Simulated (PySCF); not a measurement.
# [Gd(OCH3)2]+: from a saddle point downhill

PySCF 2.14.0, RKS PBE0, Gd lcecp-1-SVP with ECP53, O def2-SVP, C def2-SVP, H def2-SVP; non-relativistic Hamiltonian with scalar-relativistic core potentials where named; density fitting; no spin-orbit coupling. Relaxed within the symmetry of its start, the geometry (C2v) is

```xyz
11

Gd    0.0000    0.0000   -0.4681
O     1.6185    0.0000    0.6672
C     2.5774    0.0000    1.6936
H     3.5914    0.0000    1.2643
H     2.4632    0.8939    2.3268
H     2.4632   -0.8939    2.3268
O    -1.6185    0.0000    0.6672
C    -2.5774    0.0000    1.6936
H    -3.5914    0.0000    1.2643
H    -2.4632   -0.8939    2.3268
H    -2.4632    0.8939    2.3268
```

and its lowest harmonic modes are -44, -44, 59, 164, 180, 217 cm⁻¹ (negative: unstable). It was moved along the lowest mode and relaxed again, within the group C2 that the move left.

Q: Where does it end, and how much lower?

A: In C2, 0.000 eV lower, after 3 steps:
```xyz
11

Gd    0.0000    0.0000   -0.4685
O     1.6183   -0.0085    0.6672
C     2.5769   -0.0091    1.6937
H     3.5706    0.2302    1.2840
H     2.3221    0.7381    2.4617
H     2.6245   -0.9999    2.1723
O    -1.6183    0.0085    0.6672
C    -2.5769    0.0091    1.6937
H    -3.5706   -0.2302    1.2840
H    -2.3221   -0.7381    2.4617
H    -2.6245    0.9999    2.1723
```

Q: How do the contacts change?

A: 
```csv
contact,saddle (Å),end (Å)
Gd1–O2 (OCH3),1.977,1.977
Gd1–O7 (OCH3),1.977,1.977
```


Q: Is the end a minimum?

A: Probably not: 2 of the modes stay unstable (below −25 cm⁻¹), though so soft as to be near the noise; lowest modes -37, -37, 60, 164, 180, 217 cm⁻¹.

An lcecp potential fixes the number of 4f electrons, so in runs with it no electron can move into or out of that shell.

State: singlet in the valence, with the 4f electrons in the core potential.

Run times: 4 timed runs behind this (inputs of 11 atoms) took 20 s to 2.8 min of wall time each, on 2 threads of Arm Neoverse V1. The hosts were shared, so the times are rough.
